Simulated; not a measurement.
A short molecular-dynamics run on cis-Ni(acnac)2 (C₁₀H₁₆N₂NiO₂).

```yaml
crystal:
  periodic: [false, false, false]
  atoms:
    - {symbol: Ni, position_ang: [0.035670, -0.035824, -0.001725]}
    - {symbol: O, position_ang: [1.901868, -0.148476, -0.007052]}
    - {symbol: C, position_ang: [2.751536, 0.816037, -0.008334]}
    - {symbol: C, position_ang: [4.198542, 0.378032, -0.013576]}
    - {symbol: C, position_ang: [2.418839, 2.181372, -0.005224]}
    - {symbol: C, position_ang: [1.078887, 2.633757, -0.000812]}
    - {symbol: C, position_ang: [0.793016, 4.119987, 0.002157]}
    - {symbol: N, position_ang: [0.043292, 1.799411, 0.000347]}
    - {symbol: H, position_ang: [4.899670, 1.232913, -0.015483]}
    - {symbol: H, position_ang: [4.397568, -0.256380, 0.874485]}
    - {symbol: H, position_ang: [4.391374, -0.255311, -0.903753]}
    - {symbol: H, position_ang: [3.225246, 2.925665, -0.006233]}
    - {symbol: H, position_ang: [1.723833, 4.715661, 0.008028]}
    - {symbol: H, position_ang: [0.196375, 4.404056, 0.894585]}
    - {symbol: H, position_ang: [0.204711, 4.409007, -0.894248]}
    - {symbol: H, position_ang: [-0.860643, 2.289086, 0.003988]}
    - {symbol: O, position_ang: [0.139082, -1.902576, -0.000246]}
    - {symbol: C, position_ang: [-0.829635, -2.747451, 0.000707]}
    - {symbol: C, position_ang: [-0.398832, -4.196619, 0.008258]}
    - {symbol: C, position_ang: [-2.193305, -2.407984, 0.001764]}
    - {symbol: C, position_ang: [-2.639048, -1.065797, 0.001965]}
    - {symbol: C, position_ang: [-4.123845, -0.772601, 0.005029]}
    - {symbol: N, position_ang: [-1.799584, -0.034350, -0.000047]}
    - {symbol: H, position_ang: [-1.256950, -4.893503, -0.011836]}
    - {symbol: H, position_ang: [0.254525, -4.393718, -0.866185]}
    - {symbol: H, position_ang: [0.213237, -4.397665, 0.911610]}
    - {symbol: H, position_ang: [-2.941585, -3.210695, 0.002892]}
    - {symbol: H, position_ang: [-4.724082, -1.700082, -0.023114]}
    - {symbol: H, position_ang: [-4.405086, -0.152857, -0.872365]}
    - {symbol: H, position_ang: [-4.409881, -0.205096, 0.915744]}
    - {symbol: H, position_ang: [-2.284785, 0.872000, -0.001296]}
basis:
  gaussian: {orbitals: "6-31G*"}
hamiltonian: {xc: {name: BLYP}, dispersion: d3bjatm}
md: {timestep: 0.5 fs, n_steps: 25, ensemble: nvt_nose_hoover, temperature: 700, initial_velocities: maxwell_boltzmann, seed: 890}
scf: {omitted_lower_state_checks: [starts]}
```

```sh
$ dft run in.yaml --threads 2 --pin off --events-out ev --progress --plain --max-ram 32768MiB --backend cuda --devices 0, --max-vram 18GiB
```

| step | time (fs) | potential energy (eV) | kinetic (eV) | T (K) | conserved (eV) |
| --- | --- | --- | --- | --- | --- |
| 0 | 0.0 | -58743.4892 | 2.6240 | 700 | -58740.8652 |
| 1 | 0.5 | -58743.4511 | 2.5860 | 690 | -58740.8650 |
| 2 | 1.0 | -58743.3203 | 2.4570 | 655 | -58740.8632 |
| 3 | 1.5 | -58743.1264 | 2.2663 | 605 | -58740.8602 |
| 4 | 2.0 | -58742.9175 | 2.0604 | 550 | -58740.8572 |
| 5 | 2.5 | -58742.7406 | 1.8851 | 503 | -58740.8556 |
| 6 | 3.0 | -58742.6208 | 1.7650 | 471 | -58740.8559 |
| 7 | 3.5 | -58742.5529 | 1.6955 | 452 | -58740.8576 |
| 8 | 4.0 | -58742.5110 | 1.6519 | 441 | -58740.8594 |
| 9 | 4.5 | -58742.4661 | 1.6061 | 428 | -58740.8604 |
| 10 | 5.0 | -58742.4004 | 1.5407 | 411 | -58740.8604 |
| 11 | 5.5 | -58742.3121 | 1.4534 | 388 | -58740.8596 |
| 12 | 6.0 | -58742.2124 | 1.3551 | 362 | -58740.8584 |
| 13 | 6.5 | -58742.1203 | 1.2646 | 337 | -58740.8570 |
| 14 | 7.0 | -58742.0570 | 1.2027 | 321 | -58740.8558 |
| 15 | 7.5 | -58742.0410 | 1.1878 | 317 | -58740.8551 |
| 16 | 8.0 | -58742.0835 | 1.2305 | 328 | -58740.8551 |
| 17 | 8.5 | -58742.1842 | 1.3307 | 355 | -58740.8559 |
| 18 | 9.0 | -58742.3302 | 1.4757 | 394 | -58740.8574 |
| 19 | 9.5 | -58742.4975 | 1.6415 | 438 | -58740.8594 |
| 20 | 10.0 | -58742.6559 | 1.7986 | 480 | -58740.8613 |
| 21 | 10.5 | -58742.7762 | 1.9183 | 512 | -58740.8626 |
| 22 | 11.0 | -58742.8388 | 1.9813 | 529 | -58740.8629 |
| 23 | 11.5 | -58742.8393 | 1.9833 | 529 | -58740.8622 |
| 24 | 12.0 | -58742.7896 | 1.9358 | 516 | -58740.8608 |
| 25 | 12.5 | -58742.7124 | 1.8610 | 496 | -58740.8593 |

Velocities are drawn at the set temperature; a run this short doesn't reach equilibrium.

The 6-31G sets use Cartesian d functions. The restricted singlet is unstable towards broken spin symmetry at other levels; at RKS BLYP-D3(BJ)-ATM/6-31G* this wasn't settled.

Frames (Å, forces in eV/Å):

```xyz
31
time=0.0 fs
Ni    0.036   -0.036   -0.002   -0.115    0.116   -0.001
O     1.902   -0.148   -0.007   -0.444   -0.540    0.001
C     2.752    0.816   -0.008    0.350    0.762   -0.001
C     4.199    0.378   -0.014    0.352   -0.211   -0.001
C     2.419    2.181   -0.005    0.159    0.083   -0.001
C     1.079    2.634   -0.001    0.383    0.159    0.001
C     0.793    4.120    0.002   -0.103    0.401    0.000
N     0.043    1.799    0.000   -0.185   -0.268    0.001
H     4.900    1.233   -0.015   -0.120   -0.139    0.000
H     4.398   -0.256    0.874    0.000    0.121   -0.136
H     4.391   -0.255   -0.904    0.001    0.121    0.137
H     3.225    2.926   -0.006   -0.188   -0.179    0.000
H     1.724    4.716    0.008   -0.161   -0.100   -0.001
H     0.196    4.404    0.895    0.099   -0.029   -0.142
H     0.205    4.409   -0.894    0.098   -0.029    0.143
H    -0.861    2.289    0.004    0.024   -0.002    0.000
O     0.139   -1.903    0.000    0.542    0.442   -0.005
C    -0.830   -2.747    0.001   -0.763   -0.346    0.023
C    -0.399   -4.197    0.008    0.209   -0.352   -0.004
C    -2.193   -2.408    0.002   -0.083   -0.158   -0.003
C    -2.639   -1.066    0.002   -0.161   -0.382   -0.017
C    -4.124   -0.773    0.005   -0.400    0.104    0.010
N    -1.800   -0.034    0.000    0.269    0.184    0.002
H    -1.257   -4.894   -0.012    0.140    0.119    0.002
H     0.255   -4.394   -0.866   -0.124   -0.003    0.133
H     0.213   -4.398    0.912   -0.117    0.005   -0.140
H    -2.942   -3.211    0.003    0.180    0.187    0.000
H    -4.724   -1.700   -0.023    0.101    0.161    0.004
H    -4.405   -0.153   -0.872    0.031   -0.103    0.140
H    -4.410   -0.205    0.916    0.027   -0.094   -0.145
H    -2.285    0.872   -0.001    0.002   -0.024    0.000
31
time=2.0 fs
Ni    0.049   -0.048   -0.004   -0.325    0.463    0.082
O     1.907   -0.151   -0.004   -0.567   -0.333   -0.073
C     2.733    0.835   -0.011    1.047    0.122    0.090
C     4.186    0.389   -0.023   -0.977   -2.296    0.544
C     2.415    2.200    0.005   -1.431   -1.540   -0.087
C     1.076    2.636   -0.003    0.326    0.326    0.101
C     0.776    4.121   -0.003    0.660    1.138    0.740
N     0.046    1.794   -0.008   -0.875    0.629    0.010
H     4.869    1.163    0.003    1.614    2.160   -0.204
H     4.441   -0.249    0.856   -0.455    0.200    0.018
H     4.413   -0.291   -0.858   -0.188    0.190   -0.347
H     3.178    2.902    0.028    1.515    1.354   -0.013
H     1.719    4.771    0.030   -1.022   -0.821    0.014
H     0.122    4.420    0.859    0.445   -0.235   -0.220
H     0.210    4.421   -0.884   -0.138    0.020   -0.548
H    -0.849    2.353    0.015    0.589   -0.893   -0.056
O     0.149   -1.906    0.013   -0.140   -0.225   -0.102
C    -0.841   -2.751   -0.002   -0.590    0.408    0.207
C    -0.427   -4.197    0.011    0.634   -1.152   -1.740
C    -2.220   -2.388   -0.001    1.420   -1.145    0.092
C    -2.640   -1.063    0.003    0.262    0.083   -0.103
C    -4.121   -0.769    0.005    0.104   -0.290    0.561
N    -1.779   -0.022    0.016    0.409   -2.955   -0.003
H    -1.256   -4.937   -0.154    0.418    0.596    0.432
H     0.332   -4.410   -0.811   -0.825    0.478    0.182
H     0.213   -4.465    0.843   -0.190   -0.016    1.038
H    -2.923   -3.216    0.067   -0.240    0.143   -0.126
H    -4.778   -1.655   -0.070    0.350   -0.012    0.357
H    -4.363   -0.185   -0.862   -0.304    0.909   -0.694
H    -4.318   -0.201    0.928   -0.510    0.066   -0.074
H    -2.290    0.802   -0.020   -1.017    2.627   -0.076
31
time=4.0 fs
Ni    0.062   -0.060   -0.007   -0.502    0.759    0.152
O     1.911   -0.154   -0.002   -0.558   -0.020   -0.137
C     2.718    0.854   -0.013    1.503   -0.628    0.161
C     4.172    0.393   -0.031    0.020   -1.370    0.733
C     2.407    2.214    0.015   -0.780   -1.102   -0.138
C     1.073    2.639   -0.005    0.046    0.476    0.177
C     0.761    4.125   -0.007    0.402    1.136    0.650
N     0.047    1.790   -0.017   -0.486    0.888    0.009
H     4.891    1.166    0.014    0.898    1.476   -0.393
H     4.467   -0.235    0.838   -0.721    0.134    0.334
H     4.428   -0.320   -0.826   -0.341    0.290   -0.644
H     3.182    2.924    0.062    1.058    0.910   -0.050
H     1.679    4.796    0.052   -0.807   -0.819    0.027
H     0.064    4.428    0.815    0.470   -0.300    0.000
H     0.210    4.434   -0.894   -0.082   -0.063   -0.696
H    -0.817    2.385    0.025    0.173   -1.111   -0.099
O     0.158   -1.911    0.026   -0.764   -0.766   -0.212
C    -0.855   -2.753   -0.005   -0.218    0.893    0.391
C    -0.453   -4.200    0.008    1.228   -1.535   -2.041
C    -2.243   -2.371   -0.004    2.438   -2.127    0.179
C    -2.641   -1.060    0.004    0.457    0.616   -0.146
C    -4.119   -0.766    0.007    0.275    0.182    0.281
N    -1.759   -0.017    0.031   -1.482   -1.751   -0.150
H    -1.241   -4.959   -0.279    0.378    0.780    0.741
H     0.380   -4.409   -0.751   -0.999    0.731   -0.160
H     0.205   -4.532    0.812   -0.646    0.111    1.287
H    -2.913   -3.216    0.125   -0.471    0.173   -0.237
H    -4.819   -1.611   -0.103    0.453   -0.232    0.582
H    -4.331   -0.184   -0.874   -0.296    1.055   -0.494
H    -4.246   -0.194    0.938   -0.890    0.152   -0.092
H    -2.326    0.817   -0.041    0.244    1.062   -0.013
31
time=6.0 fs
Ni    0.074   -0.072   -0.010   -0.671    0.998    0.215
O     1.914   -0.158    0.000   -0.426    0.326   -0.184
C     2.708    0.872   -0.015    1.687   -1.274    0.194
C     4.158    0.393   -0.036    1.974    0.697    0.655
C     2.397    2.225    0.025    1.160    0.453   -0.060
C     1.071    2.644   -0.007   -0.351    0.635    0.226
C     0.748    4.133   -0.009   -0.786    0.358   -0.300
N     0.046    1.789   -0.025    0.720    0.348   -0.045
H     4.944    1.221    0.010   -0.957   -0.539   -0.522
H     4.467   -0.215    0.833   -0.738    0.064    0.552
H     4.430   -0.337   -0.817   -0.450    0.459   -0.619
H     3.222    2.977    0.094   -0.658   -0.659   -0.200
H     1.611    4.793    0.076    0.377   -0.048    0.108
H     0.022    4.424    0.772    0.171   -0.229    0.364
H     0.209    4.444   -0.928    0.253   -0.270   -0.190
H    -0.781    2.376    0.030   -0.974   -0.559   -0.079
O     0.166   -1.917    0.038   -1.237   -1.093   -0.320
C    -0.869   -2.753   -0.006    0.188    0.924    0.564
C    -0.475   -4.209   -0.001    1.896   -1.235   -1.128
C    -2.257   -2.361   -0.007    2.780   -2.712    0.283
C    -2.640   -1.055    0.005    0.474    1.022   -0.144
C    -4.115   -0.762    0.009    0.212    1.344   -0.633
N    -1.742   -0.017    0.046   -3.160    0.040   -0.448
H    -1.213   -4.953   -0.377   -0.122    0.457    0.731
H     0.392   -4.380   -0.697   -0.571    0.700   -0.607
H     0.171   -4.595    0.827   -1.265    0.405    0.747
H    -2.920   -3.209    0.175   -0.434    0.300   -0.358
H    -4.843   -1.576   -0.115    0.443   -0.393    0.602
H    -4.311   -0.146   -0.903   -0.107    0.363    0.566
H    -4.207   -0.183    0.944   -1.047    0.129   -0.187
H    -2.352    0.872   -0.062    1.617   -1.012    0.216
31
time=8.0 fs
Ni    0.087   -0.083   -0.012   -0.847    1.162    0.283
O     1.916   -0.160    0.002   -0.202    0.653   -0.221
C     2.703    0.885   -0.016    1.613   -1.594    0.199
C     4.149    0.395   -0.039    2.499    1.423    0.451
C     2.390    2.237    0.035    1.903    0.866   -0.032
C     1.068    2.651   -0.008   -0.684    0.759    0.264
C     0.731    4.142   -0.011   -1.704   -0.548   -1.109
N     0.048    1.788   -0.034    1.342   -0.153   -0.091
H     4.965    1.260   -0.014   -1.572   -1.318   -0.436
H     4.439   -0.193    0.848   -0.580    0.047    0.446
H     4.415   -0.337   -0.830   -0.471    0.557   -0.342
H     3.240    3.009    0.118   -1.290   -1.211   -0.290
H     1.557    4.789    0.104    1.417    0.738    0.224
H    -0.012    4.412    0.742   -0.145   -0.123    0.550
H     0.216    4.444   -0.969    0.461   -0.348    0.318
H    -0.781    2.346    0.033   -1.448   -0.116   -0.056
O     0.171   -1.926    0.050   -1.522   -1.190   -0.412
C    -0.883   -2.750   -0.005    0.537    0.526    0.700
C    -0.491   -4.221   -0.014    2.023   -0.304    0.067
C    -2.263   -2.360   -0.008    2.504   -2.431    0.382
C    -2.637   -1.047    0.005    0.432    0.959   -0.063
C    -4.111   -0.754    0.009    0.144    2.139   -1.000
N    -1.733   -0.016    0.060   -3.087    0.246   -0.613
H    -1.189   -4.930   -0.449   -0.768   -0.131    0.400
H     0.383   -4.326   -0.665    0.179    0.421   -0.864
H     0.090   -4.642    0.871   -1.421    0.588    0.078
H    -2.943   -3.191    0.211   -0.261    0.329   -0.465
H    -4.850   -1.555   -0.104    0.413   -0.424    0.448
H    -4.294   -0.094   -0.911   -0.069   -0.243    1.116
H    -4.207   -0.166    0.943   -0.970    0.054   -0.237
H    -2.321    0.894   -0.075    1.573   -1.331    0.306
31
time=10.0 fs
Ni    0.098   -0.093   -0.014   -1.019    1.239    0.362
O     1.917   -0.161    0.003    0.059    0.904   -0.253
C     2.703    0.894   -0.017    1.304   -1.516    0.193
C     4.149    0.401   -0.041    1.703    1.061    0.390
C     2.389    2.252    0.044    1.137   -0.040   -0.140
C     1.063    2.661   -0.007   -0.788    0.753    0.303
C     0.710    4.149   -0.017   -0.836   -0.228   -0.825
N     0.053    1.788   -0.043    0.301    0.052   -0.019
H     4.928    1.252   -0.054   -1.022   -0.898   -0.223
H     4.389   -0.169    0.879   -0.307    0.060    0.038
H     4.382   -0.316   -0.857   -0.369    0.413   -0.031
H     3.214    2.998    0.131   -0.605   -0.563   -0.242
H     1.551    4.808    0.140    0.639    0.225    0.105
H    -0.052    4.395    0.732   -0.121   -0.068    0.318
H     0.241    4.431   -0.999    0.343   -0.193    0.382
H    -0.830    2.309    0.033   -0.221   -0.435   -0.140
O     0.172   -1.938    0.060   -1.596   -1.071   -0.469
C    -0.895   -2.745   -0.002    0.829   -0.142    0.750
C    -0.501   -4.234   -0.026    1.517    0.483    0.419
C    -2.261   -2.366   -0.008    1.763   -1.296    0.435
C    -2.633   -1.037    0.005    0.337    0.449    0.103
C    -4.106   -0.739    0.007    0.037    2.098   -0.593
N    -1.733   -0.016    0.072   -1.481   -1.156   -0.514
H    -1.194   -4.910   -0.505   -0.857   -0.278    0.161
H     0.379   -4.255   -0.665    0.481   -0.010   -0.548
H    -0.043   -4.667    0.918   -0.980    0.544   -0.358
H    -2.976   -3.161    0.230   -0.084    0.156   -0.514
H    -4.841   -1.550   -0.076    0.421   -0.298    0.189
H    -4.281   -0.050   -0.880   -0.203   -0.371    0.762
H    -4.244   -0.147    0.933   -0.688   -0.021   -0.153
H    -2.234    0.871   -0.077    0.306    0.146    0.114
31
time=12.5 fs
Ni    0.112   -0.105   -0.017   -1.208    1.251    0.461
O     1.919   -0.159    0.004    0.364    1.016   -0.276
C     2.709    0.897   -0.017    0.704   -0.946    0.198
C     4.154    0.413   -0.041   -1.014   -0.935    0.536
C     2.392    2.269    0.055   -1.274   -2.255   -0.428
C     1.052    2.676   -0.006   -0.537    0.475    0.340
C     0.680    4.158   -0.027    0.776    0.426    0.618
N     0.059    1.787   -0.054   -0.897   -0.053    0.062
H     4.840    1.207   -0.115    1.234    1.393   -0.029
H     4.312   -0.135    0.917    0.196    0.034   -0.459
H     4.322   -0.270   -0.892   -0.119   -0.070    0.172
H     3.159    2.964    0.136    1.460    1.330   -0.027
H     1.571    4.838    0.188   -0.877   -0.758   -0.234
H    -0.105    4.370    0.734    0.202   -0.001   -0.271
H     0.287    4.406   -1.020   -0.110    0.199   -0.143
H    -0.897    2.240    0.025    1.173   -0.419   -0.213
O     0.168   -1.956    0.072   -1.365   -0.661   -0.476
C    -0.906   -2.740    0.005    1.131   -1.080    0.613
C    -0.507   -4.248   -0.041    0.381    0.923   -0.596
C    -2.251   -2.379   -0.007    0.464    0.500    0.438
C    -2.627   -1.021    0.005   -0.025   -0.284    0.336
C    -4.100   -0.712    0.001   -0.094    0.911    0.753
N    -1.737   -0.021    0.086    0.800   -2.829   -0.243
H    -1.240   -4.897   -0.564   -0.032    0.290    0.313
H     0.396   -4.171   -0.689   -0.025   -0.693    0.461
H    -0.258   -4.672    0.960    0.008    0.231   -0.397
H    -3.022   -3.116    0.225    0.113   -0.182   -0.496
H    -4.807   -1.558   -0.033    0.402   -0.014   -0.199
H    -4.278   -0.010   -0.808   -0.486    0.193   -0.655
H    -4.324   -0.125    0.913   -0.154   -0.108    0.079
H    -2.116    0.863   -0.077   -1.191    2.117   -0.238
```

Hardware: 2 threads of AMD EPYC 7R13 on a shared host and a share (18 GiB) of an NVIDIA H100 80GB HBM3. Wall time 2.4 min, peak host memory 0.98 GiB.
